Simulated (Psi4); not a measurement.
The aim was a calculation of C₂H₄NO (SMILES CC([NH-])=O), charge -1, singlet, geometry from GFN2-xTB (a gas-phase anion, which may not be bound at this level) with CCSD/3-21G (Psi4).

Input for Psi4:
```
memory 2 GB

molecule {
-1 1
O     0.44102955    1.19748662    0.47680953
O     0.44102955    1.19748662    0.47680953
C     0.16163575    0.06201656    0.02088216
N     0.95199448   -0.88773121   -0.38661403
C    -1.33545762   -0.32173137   -0.09676049
H    -1.85084567    0.40012995   -0.73220856
H    -1.43095332   -1.31866720   -0.52101978
H    -1.79883849   -0.29696355    0.89081905
H     1.93137104   -0.59198498   -0.29049862
}

set basis 3-21g

energy('ccsd')
print_variables()
```

It wrote (shortened):

```
Traceback (most recent call last):
  File "psi4", line 375, in <module>
  File "<string>", line 15, in <module>
  File "site-packages/psi4/driver/molutil.py", line 285, in geometry
  File "site-packages/qcelemental/molparse/from_string.py", line 277, in from_string
  File "site-packages/qcelemental/molparse/from_arrays.py", line 97, in from_input_arrays
  File "site-packages/qcelemental/molparse/from_arrays.py", line 352, in from_arrays
  File "site-packages/qcelemental/molparse/from_arrays.py", line 612, in validate_and_fill_geometry

qcelemental.exceptions.ValidationError: Following atoms are too close: [(0, np.int64(1), np.float64(0.0))]

Printing out the relevant lines from the Psithon --> Python processed input file:
    from psi4.driver.wrapper_database import database, db, DB_RGT, DB_RXN
    from psi4.driver.wrapper_autofrag import auto_fragments
    psi4_io = core.IOManager.shared_object()
    core.set_memory_bytes(2000000000)

--> geometry("""
    -1 1
    O     0.44102955    1.19748662    0.47680953
    O     0.44102955    1.19748662    0.47680953
    C     0.16163575    0.06201656    0.02088216
    N     0.95199448   -0.88773121   -0.38661403

!---------------------------------------------------------------------!
!                                                                     !
!  Following atoms are too close: [(0, np.int64(1), np.float64(0.0))] !
!                                                                     !
!---------------------------------------------------------------------!
```

Problem. What went wrong, and how is it mended?

Solution. The line of atom 1 was pasted twice. The program stops before any SCF cycle: `qcelemental.exceptions.ValidationError: Following atoms are too close: [(0, np.int64(1), np.float64(0.0))]`. Mend: delete the second copy.
```diff
 -1 1
-O     0.44102955    1.19748662    0.47680953
```
The mended run converges to -206.61042 Eh.
